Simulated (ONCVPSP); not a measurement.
# Pseudopotentials across the periodic table

Generated with ld1.x 7.5 (TM, RRKJ, ultrasoft, PAW), atompaw 4.2 or ONCVPSP 4.0.1. The cutoff is in Ry: for ld1.x and atompaw files where the sum of valence levels is converged to 10 mRy in a Bessel basis, for ONCV files where the hardest occupied wave has 1 mHa per electron of residual kinetic energy. The error is the largest all-electron minus pseudo excitation energy over each file’s own four to seven test configurations (ionisations up to +4, promotions, holes and added fractions of an electron), all of which were solved. The labels leave out finer settings (local radius, basis sizes, second energies), which also bear on the numbers. Spin-polarised tests are not counted. The rows are a selection from randomly drawn settings: files with unsolved tests, undetermined cutoffs or missed reference levels are left out.

A true bound ghost makes a file unfit for plane-wave use even where its test errors are small: the radial tests pick states by their node count and pass the ghost by.

```csv
element,potential,cutoff (Ry),largest error (meV),bound ghosts
As,"ONCV, LDA (Perdew-Wang 92), scalar-relativistic, rc 1.80/1.90 (sp), local s, core correction yes, reference 4s2 4p3, qcut 3.6/5.2, projectors 0/1",29,+114,none
Nb,"ONCV, PBEsol, scalar-relativistic, rc 1.75/1.90/2.35 (spd), local smoothed, core correction no, reference 4s2 4p6 4d4, qcut 7.4/7.4/8.1, projectors 1/2/2",37,+84,none
Tc,"ONCV, LDA (Perdew-Wang 92), scalar-relativistic, rc 1.55/1.30/1.55 (spd), local smoothed, core correction yes, reference 4s2 4p6 4d5, qcut 8.6/5.6/5.9, projectors 2/2/2",139,+3.1,none
In,"ONCV, PBEsol, scalar-relativistic, rc 1.15/1.45/1.15 (spd), local d, core correction yes, reference 4s2 4p6 4d10 5s1, qcut 9.1/7.4/9.3, projectors 2/2/0",78,-4.9,none
Tb,"ONCV, PBE, scalar-relativistic, rc 2.55/2.45/3.85 (spd), local p, core correction yes, reference 5s2 5p6 5d1.5 6s1.5, qcut 4.8/4.7/4.4, projectors 3/0/2",15,-169,none
Lr,"ONCV, PBE, fully relativistic, rc 1.95/1.50/1.75/1.35 (spdf), local smoothed, core correction yes, reference 5f14 6s2 6p6 7s2, qcut 7.1/4.9/5.7/12.9, projectors 3/3/2/2",131,-26,"s, p3/2, f5/2"
```

(1) Fill in the row for Cm: ONCV, PBEsol, scalar-relativistic, rc 1.90/2.15/2.95/1.75 (spdf), local smoothed, core correction yes, reference 5f7 6s2 6p6 6d1 7s1, qcut 5.4/6.1/6.3/8.5, projectors 2/3/3/2.

(2) Fill in the row for Md: ONCV, PBEsol, scalar-relativistic, rc 2.10/2.50/0.80/1.05 (spdf), local smoothed, core correction yes, reference 5d10 5f13 6s2 6p6 7s2, qcut 5.7/6.1/11.4/11.6, projectors 2/2/2/1.

(3) Fill in the row for Pr: ONCV, BLYP, scalar-relativistic, rc 2.80/2.35/2.95 (spd), local smoothed, core correction yes, reference 5s2 5p6 5d1 6s2, qcut 4.3/6.6/5.9, projectors 2/2/2.

Answers

(1) cutoff 72 Ry, largest error -18 meV, bound ghosts: s.

(2) cutoff 574 Ry, largest error +70 meV, bound ghosts: s, p.

(3) cutoff 23 Ry, largest error -40 meV, bound ghosts: none.

Time and hardware: 9 timed runs behind this took 1.5 to 9.9 s of wall time each (median 5.5 s), on one thread (processor not recorded).
